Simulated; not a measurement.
The first iterations of a band of C3H5Ga (9 atoms, charge 0, multiplicity 1).

All numbers below come from RKS B3LYP-D4/def2-SVP.

* movable images: 5
* climbing image: yes
* spring: 5.0 eV/Å²
* optimiser: quadratic models (default)
* start path: through a guess of the saddle point
* force threshold: 0.05 eV/Å
* iteration limit: 60
* end points: relaxed

Initial state:

```xyz
9
Properties=species:S:1:pos:R:3
C 1.591 0.803 -2.129
C 0.979 0.733 -1.074
Ga 0.013 0.629 0.594
C -1.037 -0.993 0.981
H 2.132 0.870 -3.057
H 0.106 1.872 1.546
H -0.599 -1.880 0.498
H -1.129 -1.172 2.063
H -2.056 -0.861 0.577
```

Final state:

```xyz
9
Properties=species:S:1:pos:R:3
C 0.926 0.747 -1.194
C 1.251 1.751 -0.594
Ga -0.335 0.611 1.574
C -0.915 -1.146 0.632
H 0.629 -0.145 -1.714
H 1.571 2.657 -0.114
H -0.063 -1.778 0.323
H -1.520 -1.734 1.346
H -1.544 -0.964 -0.259
```

| iteration | highest image above the first end (eV) | largest band force component (eV/Å) |
| --- | --- | --- |
| 1 | 10.607 | 53.180 |
| 2 | 5.086 | 23.288 |
| 3 | 3.081 | 2.325 |
| 4 | 3.237 | 2.053 |
| 5 | 2.464 | 2.241 |
| 6 | 2.309 | 3.316 |

Does the band converge within its limit, and where does its top end?

The forces met the threshold. It ended after 20 iterations with the highest image 2.642 eV above the first end. Neighbouring images differ by up to 2.3 eV, so the band resolves the path poorly. A vibrational analysis at the climbing image gives one clearly imaginary mode, 1034i cm⁻¹: a first-order saddle point. The orbitals stay closed-shell, which can raise the energy where a bond breaks towards radicals; this wasn't checked here.

The run took 90 s on 2 threads of AMD EPYC 9R45 96-Core Processor (Zen 5), on a shared host, peak memory 0.24 GiB.
